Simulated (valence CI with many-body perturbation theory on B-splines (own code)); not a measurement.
Energy levels of Fm29+

Calculated by relativistic CI+MBPT: three valence electrons over a frozen Dirac-Fock core [Xe] 4f14, radial functions for each j: 7 s, 7 p, 8 d, 6 f, 4 g, 1 h, with the one-electron correlation potential Σ1 (screened to all orders), the two-electron term Σ2, the three-electron term Σ3, Breit, model QED; selected single and double excitations, second order for the rest, scaled by the run's own slope (own B-spline code, finite nucleus).

The last digits are not significant, and no measured levels were compared; by estimate large intervals hold to a few tenths of a per cent, small ones and those within an open d or f shell to about a per cent. The list stops below the first excitations out of the core.

Levels 1 to 19 of 19, with energies above the lowest level, (5d3/2^3) J=3/2. "Leading %" is the weight of the configuration and term that name the level; weights of strongly mixed levels are sums over their largest components and can fall short. In the jj column 3d3/2^4 stands for four electrons in 3d with j = 3/2. Lifetimes count E1, E2, E3, M1 and M2 decay at the calculated energies, and are blank where another channel may lead or the interval is too uncertain; long ones can be off by a factor of two.

```csv
No.,Configuration,Term,J,E (eV),Leading %,Second component,Lifetime,Leading jj
1,5d³,⁴F,3/2,0.000,44,39 % 5d³ ²D,,5d3/2^3 (98 %)
2,5d³,⁴F,5/2,17.001,82,16 % 5d³ ²D,16.5 μs,5d3/2^2 5d5/2 (99 %)
3,5d³,⁴P,3/2,18.449,39,32 % 5d³ ⁴F,21.0 μs,5d3/2^2 5d5/2 (99 %)
4,5d³,²G,7/2,19.766,49,31 % 5d³ ⁴F,4.32 ms,5d3/2^2 5d5/2 (98 %)
5,5d³,²H,9/2,19.849,47,41 % 5d³ ²G,,5d3/2^2 5d5/2 (99 %)
6,5d³,⁴P,1/2,19.861,58,42 % 5d³ ²P,55.0 μs,5d3/2^2 5d5/2 (100 %)
7,5d³,²D,5/2,25.728,45,32 % 5d³ ⁴P,157 μs,5d3/2^2 5d5/2 (96 %)
8,5d³,⁴F,7/2,36.399,67,30 % 5d³ ²G,9.10 μs,5d3/2 5d5/2^2 (99 %)
9,5d³,⁴F,9/2,37.731,50,40 % 5d³ ²H,15.6 μs,5d3/2 5d5/2^2 (98 %)
10,5d³,⁴P,3/2,38.756,40,37 % 5d³ ²D,7.85 μs,5d3/2 5d5/2^2 (99 %)
11,5d³,²P,1/2,39.509,58,42 % 5d³ ⁴P,11.9 μs,5d3/2 5d5/2^2 (100 %)
12,5d³,⁴P,5/2,39.762,43,34 % 5d³ ²D,14.6 μs,5d3/2 5d5/2^2 (97 %)
13,5d³,²H,11/2,40.243,100,,38.7 μs,5d3/2 5d5/2^2 (100 %)
14,5d³,²D,5/2,42.140,46,41 % 5d³ ²F,24.5 μs,5d3/2 5d5/2^2 (98 %)
15,5d³,²F,7/2,42.311,78,21 % 5d³ ²G,30.2 μs,5d3/2 5d5/2^2 (99 %)
16,5d³,²D,3/2,47.327,80,15 % 5d³ ²P,15.2 μs,5d3/2 5d5/2^2 (97 %)
17,5d³,²G,9/2,57.059,49,38 % 5d³ ⁴F,7.71 μs,5d5/2^3 (99 %)
18,5d³,²P,3/2,60.304,42,42 % 5d³ ²D,7.34 μs,5d5/2^3 (97 %)
19,5d³,²D,5/2,63.016,60,22 % 5d³ ²F,6.07 μs,5d5/2^3 (97 %)
```

The ionisation energy to 5d² ³F2 of the next ion comes out as 873.12 eV (NIST: 871 ± 4 eV (theoretical)). All 19 levels together are meant to be complete up to 99.309 eV.

The calculation behind this took 45 s on one thread of Intel Xeon at 2.3 GHz. The host was shared, so the time is rough.
